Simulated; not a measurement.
`N#CBF` + `BO` → `BOC#N` + `BF` at 298.15 K and 1 bar (substitution at a C–B bond).

Program: an electronic-structure code. Geometries: PBE0-D4/def2-TZVP. ΔE: electronic, gas phase. CCSD(T)/CBS adds triple-zeta CCSD(T) − MP2 to the extrapolated MP2 energy (def2 sets, frozen cores). This one scheme is used for every species.

```json
{"species": "`N#CBF`", "CCSD(T)/CBS energy (Eh)": "-217.97421", "H − E (kJ/mol)": "75.1", "S (J/(mol·K))": "276.1"}
{"species": "`BO`", "CCSD(T)/CBS energy (Eh)": "-101.80414", "H − E (kJ/mol)": "103.5", "S (J/(mol·K))": "230.4"}
{"species": "`BOC#N`", "CCSD(T)/CBS energy (Eh)": "-193.90056", "H − E (kJ/mol)": "103.7", "S (J/(mol·K))": "273.5"}
{"species": "`BF`", "CCSD(T)/CBS energy (Eh)": "-125.82039", "H − E (kJ/mol)": "69.3", "S (J/(mol·K))": "222.5"}
```

H − E and S are ideal-gas, rigid-rotor, harmonic terms from PBE0-D4/def2-TZVP. 1 Eh = 2625.50 kJ/mol, R = 8.31446 J/(mol·K).

Q: By hand: ΔE, ΔH, ΔS and ΔG.

A: ΔE = (-193.90056) + (-125.82039) − (-217.97421) − (-101.80414) = 0.05740 Eh = 150.7 kJ/mol. Δ(H − E) = 103.7 + 69.3 − 75.1 − 103.5 = -5.6, so ΔH = 145.1 kJ/mol. ΔS = 273.5 + 222.5 − 276.1 − 230.4 = -10.5 J/(mol·K). ΔG = 145.1 − 298.15 × (-10.5)/1000 = 148.2 kJ/mol.

Q: By hand: the equilibrium constant, and the temperature at which ΔG would vanish if ΔH and ΔS stayed fixed.

A: log₁₀ K = −ΔG/(RT ln 10) = -26.0. ΔH and −TΔS have one sign here, so there is no such temperature.

The number of gas molecules stays the same, so ΔS is small and ΔH decides. A doubt of 5 kJ/mol in ΔE shifts log₁₀ K by 0.9 here. These are equilibria of isolated gas molecules and say nothing of rates. Largest T1 diagnostic: 0.016 (customary marks: 0.02 for closed shells, 0.045 for open ones).

Wall times of runs on species here (4 to 6 atoms): PBE0-D4/def2-TZVP relaxation (4 runs), 1.9 to 36 s each; PBE0-D4/def2-TZVP vibrational analysis (4 runs), 2.1 to 80 s each. They ran on 2 threads of Arm Neoverse V1 (where recorded). Some hosts were shared, so the times are rough. The program was a development build.
